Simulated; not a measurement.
Gas-phase electronic energies from the program, PBE0-D4/def2-TZVP geometries. CCSD(T)/CBS is the MP2 limit (def2-TZVPP, def2-QZVPP) plus CCSD(T) − MP2 in def2-TZVPP, frozen cores. This one scheme is used for every species. Double bonds are as drawn, so ΔE can hold a change between cis and trans. Functionals use def2-TZVPP. B3LYP here is the variant with VWN-RPA as its local correlation; programs differ in this. Each species was taken in one conformer, which may not be the lowest.

`C=CN[SiH3]` + `B/C=C(\F)Cl` → `F/C(Cl)=C\[SiH3]` + `BNC=C`  (redistribution)

(1) Is it downhill or uphill in electronic energy at CCSD(T)/CBS, and by how much? (Estimate.)

(2) What do these levels give: r2SCAN-D4, B3LYP-D4, B2PLYP, PBE0, CCSD(T)/def2-TZVPP, SCS-MP2/def2-QZVPP? (Estimate.)

Largest T1 diagnostic among the species: 0.013.

## Answers

(1) The calculation gave: Downhill: ΔE = -17.7 kcal/mol.

(2) The program gave: r2SCAN-D4 -16.6, B3LYP-D4 -16.9, B2PLYP -17.0, PBE0 -17.4, CCSD(T)/def2-TZVPP -17.9, SCS-MP2/def2-QZVPP -16.8 kcal/mol.

In def2-TZVPP, CCSD(T) changes the Hartree–Fock value by −3.1 kcal/mol (the triples alone add −0.3 kcal/mol) and MP2 changes it by −2.3 kcal/mol.

Wall-clock times of runs on species here: PBE0-D4/def2-TZVP vibrational analysis (3 runs), 56 s to 2.2 min each. They ran on 2 to 4 threads of various AMD EPYC and Arm Neoverse processors, plus one NVIDIA H100 GPU for one of the runs. Shared hosts and GPUs; development build.
